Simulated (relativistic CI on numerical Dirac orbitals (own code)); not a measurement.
## Electric-dipole lines of Rf XCVI

Calculated at this level of theory: Dirac-Coulomb-Breit CI, orbitals from a KLI potential per configuration, model QED, unscaled Slater integrals (own radial code, finite nucleus).

Configurations in the expansion (outside the closed core 1s2): 2s²2p⁵, 2s2p⁶, 2s²2p⁴3s, 2s²2p⁴3p, 2s²2p⁴3d, 2p⁶3s, 2p⁶3p, 2s2p⁵3s, 2p⁶3d, 2s2p⁵3p, 2s²2p⁴4s, 2s2p⁵3d, 2s²2p⁴4p, 2s²2p⁴4d, 2s²2p⁴4f, 2s²2p³3s². Levels of other configurations are missing.

| λ vac (Å) | Lower | Upper | A (s⁻¹) | E lower (10³ cm⁻¹) | E upper (10³ cm⁻¹) |
| --- | --- | --- | --- | --- | --- |
| 0.4710 | 2s²2p⁵ ²P°3/2 [1] | 2s²2p⁴3d ²D3/2 [89] | 8.57e+15 | 0 | 212303 |
| 0.4712 | 2s²2p⁵ ²P°3/2 [1] | 2s²2p⁴3d ²F5/2 [88] | 6.24e+15 | 0 | 212232 |
| 0.6376 | 2s²2p⁵ ²P°3/2 [1] | 2s²2p⁴3d ²D5/2 [25] | 3.79e+15 | 0 | 156828 |
| 0.6377 | 2s²2p⁵ ²P°1/2 [2] | 2s²2p⁴3d ²P1/2 [98] | 1.21e+16 | 59164 | 215981 |
| 0.6379 | 2s²2p⁵ ²P°1/2 [2] | 2s²2p⁴3d ²D3/2 [96] | 1.07e+16 | 59164 | 215933 |
| 0.6381 | 2s2p⁶ ²S1/2 [3] | 2s2p⁵3d ²P°3/2 [119] | 8.44e+15 | 65927 | 222648 |
| 0.6398 | 2s²2p⁵ ²P°3/2 [1] | 2s²2p⁴3d ²P3/2 [24] | 8.27e+15 | 0 | 156288 |
| 0.6399 | 2s²2p⁵ ²P°3/2 [1] | 2s²2p⁴3d ²D5/2 [23] | 7.46e+15 | 0 | 156280 |
| 0.6416 | 2s2p⁶ ²S1/2 [3] | 2s2p⁵3d ²P°1/2 [116] | 1.19e+16 | 65927 | 221796 |
| 1.8090 | 2s²2p⁴3p ⁴D°7/2 [10] | 2s²2p⁴4d ⁴F9/2 [58] | 5.84e+14 | 150603 | 205882 |
| 1.8093 | 2s²2p⁴3p ²D°5/2 [11] | 2s²2p⁴4d ²F7/2 [59] | 4.52e+14 | 150613 | 205884 |
| 1.8579 | 2s²2p⁴3d ²F7/2 [15] | 2s²2p⁴4f ²G°9/2 [63] | 1.18e+15 | 152399 | 206223 |
| 1.8585 | 2s²2p⁴3d ²D3/2 [19] | 2s²2p⁴4f ²F°5/2 [74] | 1.13e+15 | 153291 | 207097 |
| 1.8587 | 2s²2p⁴3d ⁴D5/2 [16] | 2s²2p⁴4f ²G°7/2 [64] | 8.95e+14 | 152432 | 206233 |
| 1.9573 | 2s²2p⁴3d ⁴F9/2 [20] | 2s²2p⁴4f ⁴G°11/2 [69] | 1.19e+15 | 155804 | 206895 |
| 1.9574 | 2s²2p⁴3d ²F7/2 [21] | 2s²2p⁴4f ²G°9/2 [70] | 1.03e+15 | 155813 | 206901 |
| 1.9630 | 2s²2p⁴3d ²D5/2 [25] | 2s²2p⁴4f ²F°7/2 [75] | 1.16e+15 | 156828 | 207770 |
| 1.9745 | 2s²2p⁴3d ²D5/2 [23] | 2s²2p⁴4f ²F°7/2 [71] | 8.85e+14 | 156280 | 206925 |
| 5.2952 | 2s²2p⁴3s ⁴P5/2 [4] | 2s²2p⁴3p ⁴D°7/2 [10] | 5.94e+13 | 131718 | 150603 |
| 5.3353 | 2s²2p⁴3p ²D°5/2 [7] | 2s²2p⁴3d ²F7/2 [15] | 4.20e+13 | 133656 | 152399 |

Terms are leading LS components. Brackets give the number of a level in order of energy, since labels repeat. The list gives strong lines, with weight on those to low levels, without lines whose two gauges differ by over a factor of 2.5, among the lowest 177 of 205 levels, so that lines to higher ones, which can be the strongest, are missing. Levels whose partners in the same complex of configurations lie outside the list can be far off, and so can their lines. Rates are taken at the computed energies, electric ones in the length gauge.

At this charge energies of transitions that change n are usually good to better than 1 %, and those within a shell (Δn = 0) to a few per cent.

LS names give the leading component of a level, which can be under half, so a name can repeat, a term be missing and a line seem to break the LS rules.

Cost: the run behind this took 0.44 s on one thread (processor not recorded).
